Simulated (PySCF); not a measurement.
Geometry:
```json
{"atom": "Si1", "x (Å)": "3.410", "y (Å)": "-0.779", "z (Å)": "-0.634"}
{"atom": "Si2", "x (Å)": "2.546", "y (Å)": "0.626", "z (Å)": "1.045"}
{"atom": "N3", "x (Å)": "1.022", "y (Å)": "1.361", "z (Å)": "0.591"}
{"atom": "C4", "x (Å)": "-0.171", "y (Å)": "0.723", "z (Å)": "0.288"}
{"atom": "C5", "x (Å)": "-1.266", "y (Å)": "1.451", "z (Å)": "-0.210"}
{"atom": "C6", "x (Å)": "-2.462", "y (Å)": "0.812", "z (Å)": "-0.517"}
{"atom": "C7", "x (Å)": "-2.603", "y (Å)": "-0.565", "z (Å)": "-0.342"}
{"atom": "C8", "x (Å)": "-1.523", "y (Å)": "-1.292", "z (Å)": "0.155"}
{"atom": "C9", "x (Å)": "-0.323", "y (Å)": "-0.662", "z (Å)": "0.471"}
{"atom": "H10", "x (Å)": "3.662", "y (Å)": "0.017", "z (Å)": "-1.875"}
{"atom": "H11", "x (Å)": "4.706", "y (Å)": "-1.367", "z (Å)": "-0.171"}
{"atom": "H12", "x (Å)": "2.473", "y (Å)": "-1.896", "z (Å)": "-0.963"}
{"atom": "H13", "x (Å)": "2.431", "y (Å)": "-0.143", "z (Å)": "2.326"}
{"atom": "H14", "x (Å)": "3.467", "y (Å)": "1.783", "z (Å)": "1.256"}
{"atom": "H15", "x (Å)": "1.003", "y (Å)": "2.367", "z (Å)": "0.470"}
{"atom": "H16", "x (Å)": "-1.168", "y (Å)": "2.530", "z (Å)": "-0.356"}
{"atom": "H17", "x (Å)": "-3.297", "y (Å)": "1.402", "z (Å)": "-0.902"}
{"atom": "H18", "x (Å)": "-3.543", "y (Å)": "-1.063", "z (Å)": "-0.587"}
{"atom": "H19", "x (Å)": "-1.612", "y (Å)": "-2.370", "z (Å)": "0.305"}
{"atom": "H20", "x (Å)": "0.504", "y (Å)": "-1.254", "z (Å)": "0.873"}
```

Level of theory: geometry: PBE0-D3(BJ)/def2-SVP, shieldings: GIAO PBE/pcSseg-1, in PySCF 2.14.0 with density-fitted response routines (one conformer, relativity neglected, fast rotation and ring inversion assumed for equivalent nuclei, no solvent).

Scale: TMS for 13C (180.03 ppm), 1H (31.20 ppm), 29Si (334.61 ppm); NH3 for 15N (265.06 ppm) (reference shieldings calculated alike).

| atoms | nucleus | count | δ (ppm) |
| --- | --- | --- | --- |
| N3 | 15N | 1 | ? |
| H13/H14 | 1H | 2 | 5.27 |
| Si1 | 29Si | 1 | -118.2 |
| Si2 | 29Si | 1 | -56.1 |
| H15 | 1H | 1 | 2.80 |
| C4 | 13C | 1 | 147.7 |
| H16/H20 | 1H | 2 | 6.54 |
| H18 | 1H | 1 | 6.73 |
| C6/C8 | 13C | 2 | ? |
| H10/H11/H12 | 1H | 3 | ? |
| C7 | 13C | 1 | 120.6 |
| H17/H19 | 1H | 2 | ? |
| C5/C9 | 13C | 2 | 116.9 |

Q: Estimate the values marked ?.

A: 
- C6/C8: 131.9 ppm, aromatic CH; the aromatic region
- H17/H19: 7.13 ppm, hydrogen on an aromatic CH; ring-current deshielding
- H10/H11/H12: 3.60 ppm, hydrogen on a silicon bonded to Si
- N3: 70.0 ppm, aniline-type nitrogen

Exchangeable OH/NH protons stand at their gas-phase positions; hydrogen bonding in a real sample shifts them, mostly to higher δ. Shifts are as computed. Against solution values, carbons near 30 ppm lie about +2 ppm off and those near 130 ppm about +2 ppm. Of 1211 compounds with measured shifts, 218 miss one by over three times the rms of a fit or turn the order of signals round; such compounds aren't used in these exercises. Experimental scales use liquid or dissolved standards, which lie at an offset from isolated NH3 (liquid NH3: subtract about 20 ppm).

Cost: the PBE/pcSseg-1 NMR shielding run behind this (20 atoms in its input) took 82 s (wall time) on one thread (processor not recorded).
